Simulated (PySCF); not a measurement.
Intended: Cl₅W (SMILES [Cl][W]([Cl])([Cl])([Cl])[Cl]), doublet, geometry from GFN2-xTB (such geometries of metal compounds can be far from the true shape) (core potentials on W), DF-HF/def2-SVP run with PySCF.

PySCF was given this input:
```python
from pyscf import gto, scf

mol = gto.M(
    atom='''
W    -0.00000000    0.00000000   -0.00000000
W    -0.00000000    0.00000000   -0.00000000
Cl    1.84552708   -0.40817670   -1.16797303
Cl    0.96233500   -0.98148675    1.86360069
Cl   -0.96233500    0.98148675   -1.86360069
Cl   -1.63595757   -1.50250559    0.05347170
Cl   -0.20956952    1.91068230    1.11450133
''',
    basis='def2-svp',
    ecp={'W': 'def2-svp'},
    spin=1,
    verbose=5,
)

mf = scf.UHF(mol)
mf = mf.density_fit(auxbasis='def2-universal-jkfit')
mf.kernel()
```

Output, abridged:

```
[INPUT] 0    0    [1    /1   ]  0.44605124672        1
[INPUT] 0    0    [1    /1   ]  0.1684885619         1
[INPUT] 1    0    [5    /1   ]  307.66790569      -0.0087801484118
                                72.102015515      -0.063563355471
                                22.532680262      -0.24016428276
                                7.8991765444      -0.47798866557
                                2.8767268321      -0.38515850005
[INPUT] 1    0    [1    /1   ]  0.77459363955        1
[INPUT] 1    0    [1    /1   ]  0.21037699698        1
[INPUT] 2    0    [1    /1   ]  0.65                 1
[INPUT] W
[INPUT] 0    0    [2    /1   ]  15                -0.53315505392
                                12                1.0014141748
[INPUT] 0    0    [1    /1   ]  5.2610967725         1
[INPUT] 0    0    [1    /1   ]  0.92785370307        1
[INPUT] 0    0    [1    /1   ]  0.40334458241        1
[INPUT] 0    0    [1    /1   ]  0.11585976646        1
[INPUT] 0    0    [1    /1   ]  0.041800474073       1
[INPUT] 1    0    [4    /1   ]  7.249657          0.4585726553
                                6.084876          -0.66720686321
                                1.2523777812      0.52090351989
                                0.58569208922     0.51885687511
[INPUT] 1    0    [1    /1   ]  0.24106964301        1
[INPUT] 1    0    [1    /1   ]  0.0403               1
[INPUT] 2    0    [4    /1   ]  4.0131231332      -0.063416491808
                                1.623745245       0.18452733732
                                0.69187452392     0.44121676843
                                0.27865835325     0.431584092415
[INPUT] 2    0    [1    /1   ]  0.10225296446        1
[INPUT] 3    0    [1    /1   ]  0.43199              1

WARN: Atoms [0 1] have the same coordinates

WARN: Atoms [1 0] have the same coordinates

Traceback (most recent call last):
  File "input.py", line 3, in <module>
  File "site-packages/pyscf/gto/mole.py", line 119, in M
  File "site-packages/pyscf/gto/mole.py", line 2624, in build
  File "site-packages/pyscf/gto/mole.py", line 2854, in dump_input
  File "site-packages/pyscf/gto/mole.py", line 2440, in enuc
  File "site-packages/pyscf/gto/mole.py", line 1545, in classical_coulomb_energy
RuntimeError: Ill geometry
```

Question: Find the mistake and give the fix.

Answer: The line of atom 1 was pasted twice. The program stops before any SCF cycle: `RuntimeError: Ill geometry`. Mend: delete the second copy.
```diff
     atom='''
-W    -0.00000000    0.00000000   -0.00000000
```
The mended run converges to -2363.33439 Eh.
